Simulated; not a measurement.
Task: Name a neutral molecule of Al, C, O and H with zero-point energy (PBE0-D4/def2-TZVP) between 171 and 187 kJ/mol and HOMO energy (PBE0/def2-TZVPP) between -6.95 and -6.65 eV (PBE0-D4/def2-TZVP geometry).

Result: `C[C]1=[C](O)[AlH]1` (183.1 kJ/mol, -6.78 eV); `C1=[CH][AlH][CH2]O1` (185.0 kJ/mol, -6.75 eV). Other molecules can fit too; these were computed, each in one conformer that needn't be the lowest.

Wall times of runs on species here: PBE0-D4/def2-TZVP vibrational analysis (2 runs), 3.7 to 4.2 min each. They ran on 2 threads of Arm Neoverse V1. Shared hosts; development build.
